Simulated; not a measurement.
Results of a calculation; reference values are marked as such.
U27+, configuration [Kr] 4d10 4f14 5s1 5p3 6s1 (not the ground configuration). Level of theory: Dirac Kohn-Sham, BP86, spin-unpolarised, spherical densities, finite nucleus; open shells are shared between the two j in proportion to 2j + 1; Fermi nuclear charge, rms radius 5.8571 fm (a radial shooting solver on a logarithmic mesh with Libxc functionals).

Normalised radial functions P(r) = r R(r) (large component), r in bohr:

```
   r/bohr * 5d5/2 (the largest magnitude, 1.41, reaches the edge; | marks zero)
 0.001429                             *
 0.002165                             *
 0.003256                             *
 0.004936                             *
 0.007483                             *
  0.01125                             *
  0.01706                             |*
  0.02565                             | *
  0.03889                             |    *
  0.05848                             |        *
  0.08864                             |           *
   0.1344                             |    *
   0.2021                   *         |
   0.3063              *              |
   0.4606                             |      *
   0.6983                             |                          *
     1.05                             |              *
    1.592                             | *
    2.413                             *
```

5d5/2 (empty): eigenvalue -693.49 eV, 2 radial nodes at r = 0.157, 0.418 bohr, <r> = 0.734 bohr, 90 % of the charge inside 1.04 bohr.

The run behind this needed 0.14 s on one thread of Arm Neoverse V2. The host was shared with other jobs, which can slow a run.
